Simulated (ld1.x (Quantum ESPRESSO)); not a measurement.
**Transferability test, ultrasoft potential for Bk**

* Element: Bk
* Generator: ld1.x (Quantum ESPRESSO) 7.5
* Type: ultrasoft
* Functional: PBE
* Relativity: scalar-relativistic
* Frozen core: [Rn] 5f8
* Valence charge: 3
* Reference configuration: 6d1 7s1.5 7p0 (charge +0.5)
* Partial waves: 7s (bound): rcut 2.80, rcutus 3.40 bohr; 7s channel at 0.75 Ry: rcut 2.80, rcutus 3.40 bohr; 7p (bound, empty): rcut 2.70, rcutus 3.55 bohr; 7p channel at 0.65 Ry: rcut 2.70, rcutus 3.55 bohr; 6d (bound): rcut 3.15, rcutus 4.30 bohr; 6d channel at 2 Ry: rcut 3.15, rcutus 4.30 bohr
* Local potential: all-electron potential smoothed inside 2.75 bohr (lloc = -1)
* Core correction: a·sin(br)/r model core inside 3.00 bohr
* Augmentation charge: PSQ, inside the norm-conserving radii

Energies are relative to the spin-unpolarised reference configuration 6d1 7s1.5 7p0; without spin polarisation the order of configurations can differ from experiment. Not all tests gave a result: test run stopped at test 4 of 7 (negative rho).

| valence configuration | charge | ΔE all-electron (eV) | error AE − PS (meV) |
| --- | --- | --- | --- |
| 6d1 7s2 7p0 | 0 | -2.947 | -0.8 |
| 6d1 7s1 7p0 | +1 | 4.305 | -6.6 |
| 6d1 7s0 7p0 | +2 | 17.325 | -51 |

Levels in the configuration 6d1 7s0 7p0:

```
level  all-electron (eV)  pseudo (eV)
   6d            -14.556      -14.742
```

Note: ghost states, extra bound levels that the all-electron valence spectrum of the same l lacks: p at -8.9 eV, s at -8.5 eV. A true bound ghost makes a file unfit for plane-wave use.

The calculation behind this took 2.2 s of wall time on one thread (processor not recorded).
